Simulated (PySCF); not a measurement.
# Ionising AtSe

r²SCAN; basis At def2-SVP with ECP60, Se def2-SVP; scalar-relativistic core potentials; PySCF 2.14. Neutral (UKS): doublet (π ↑), Re = 2.573 Å, ωe = 237 cm⁻¹, De = 2.12 eV, HOMO -5.43 eV, LUMO -4.99 eV.

AtSe⁺ (UKS): triplet (π ↑↑), Re = 2.480 Å, ωe = 274 cm⁻¹. The energies at the minima are -2663.84522 hartree for AtSe and -2663.53583 for AtSe⁺.

Question: Work out the adiabatic ionisation energy, without and with harmonic zero-point energies (1 hartree = 27.2114 eV, 1 eV = 8065.5 cm⁻¹), and the change of the bond length.

Answer: At r²SCAN: 0.30939 hartree = 8.419 eV between the minima; the zero-point term (274.0 − 237.0)/2 cm⁻¹ = +0.002 eV makes it 8.421 eV. Re changes by -9.3 pm against the neutral. The electron leaves a π orbital, and the shorter bond of the ion fits an antibonding orbital, or a change in how ionic the bond is.

Spin–orbit coupling is left out, which matters for elements this heavy, above all for dissociation energies. States were picked by a PBE0 search and need not be the measured ground states.
